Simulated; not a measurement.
Reactions of `CCB(O)Br`.

Program: an electronic-structure code. Geometries: PBE0-D4/def2-TZVP. ΔE: electronic, gas phase. CCSD(T)/CBS adds triple-zeta CCSD(T) − MP2 to the extrapolated MP2 energy (def2 sets, frozen cores). This one scheme is used for every species. For Br, Se outer-core shells are correlated without core-valence functions, which leaves a few kJ/mol of doubt a bond. Scalar relativity is left out up to krypton. Each species was taken in one conformer, which may not be the lowest.

```tsv
reaction	CCSD(T)/CBS(def2) (kJ/mol)
`CCB(O)Br` + `BCl` → `CCB(O)BCl` + HBr	110
`CCB(O)Br` + CH₄ → `CCB(C)O` + HBr	?
`CCB(O)Br` + `BN[SiH3]` → `BB(O)Br` + `CCN[SiH3]`	224
`CCB(O)Br` + BH₃ → `BB(O)Br` + ethane	5
`CCB(O)Br` + `N#CC[SeH]` → `C[Se]CC#N` + `CB(O)Br`	-30
```

Problem. Fill in the missing values. (Best estimate.)

Solution. Computed: `CCB(O)Br` + CH₄ → `CCB(C)O` + HBr: +83.9 kJ/mol.

Largest T1 diagnostic: 0.013, for `CCB(O)BCl`.

Wall times of runs on species here: PBE0-D4/def2-TZVP vibrational analysis (13 runs), 1.7 s to 5 min each. They ran on 2 to 4 threads of various AMD EPYC and Arm Neoverse processors (where recorded). Some shared hosts; development build.
